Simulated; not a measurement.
Initial-state core-level shifts of the lawrencium ion Lr+ when its valence configuration changes from [Rn] 5f14 7s2. Method: scalar-relativistic Kohn-Sham, PBE, spin-polarised, spherical densities, point nucleus; open shells are filled with parallel spins first (spin-orbit coupling, left out, can overturn this in heavy ions); computed with a radial shooting solver on a logarithmic mesh with Libxc functionals. Shifts are changes of the shell-averaged eigenvalues in eV (positive: less bound).

valence,3p,3d,4d,5d
5f14 6d2,+2.196,+2.206,+2.198,+2.265
5f14 7p2,-3.640,-3.641,-3.648,-3.663
5f14 6d1 7s1,+1.218,+1.224,+1.219,+1.251
5f13 6d3,-4.229,-4.203,-4.151,-3.539
5f13 7s2 7p1,-10.417,-10.411,-10.336,-9.807
5f14 7s1 7p1,-1.819,-1.819,-1.823,-1.831
5f13 6d1 7s2,-6.989,-6.975,-6.908,-6.352
5f13.5 7s1.5 7p1,-6.037,-6.034,-6.004,-5.765
5f12 6d2 7s2,-14.114,-14.084,-13.916,-12.646

Run times: 10 timed runs behind this took 0.53 to 0.56 s of wall time each (median 0.55 s), on one thread (processor not recorded).
